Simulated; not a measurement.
Reactions of C5H10O, SMILES `CCCCC=O`.

Calculated with an electronic-structure code (gas phase, PBE0-D4/def2-TZVP geometries, no zero-point term in ΔE). CCSD(T)/CBS adds triple-zeta CCSD(T) − MP2 to the extrapolated MP2 energy (def2 sets, frozen cores). This one scheme is used for every species. One conformer a species, not always the lowest.

```tsv
reaction	HF/CBS(def2) (kJ/mol)	MP2/CBS(def2) (kJ/mol)
`CCCCC=O` + `CCCC` → `CCCCCCCC=O` + CH₄	2	-8
`CCCCC=O` + `OCF` → `CCCOCF` + `CC=O`	19	38
`CCCCC=O` + `C=CC(=O)O` → `C=CC(=O)OCCCC` + `C=O`	63	68
`CCCCC=O` → `C=COCCC`	63	68
`CCCCC=O` + `OCF` → `O=CCOCF` + `CCC`	31	52
`CCCCC=O` → `OC1CCCC1`	5	-28
`CCCCC=O` + `CCl` → `CCCCCl` + `CC=O`	-14	-12
`CCCCC=O` → `CCC(=O)CC`	-38	-33
`CCCCC=O` + H₂ → `CC=O` + `CCC`	-89	-56
`CCCCC=O` → `CC(=O)C(C)C`	-28	-33
```

Give the CCSD(T)/CBS values in the same order. (An estimate is asked.)

Computed: -7, 32, 64, 63, 46, -22, -11, -34, -60, -31 kJ/mol.

Largest T1 diagnostic: 0.015, for `C=O`.

Wall-clock times of runs on species here: PBE0-D4/def2-TZVP vibrational analysis (12 runs), 0.15 s to 3.1 min each. They ran on 2 to 4 threads of various AMD EPYC, Arm Neoverse and Intel Xeon processors (where recorded), plus one NVIDIA H100 GPU for 2 of the runs. Some shared hosts and GPUs; development build.
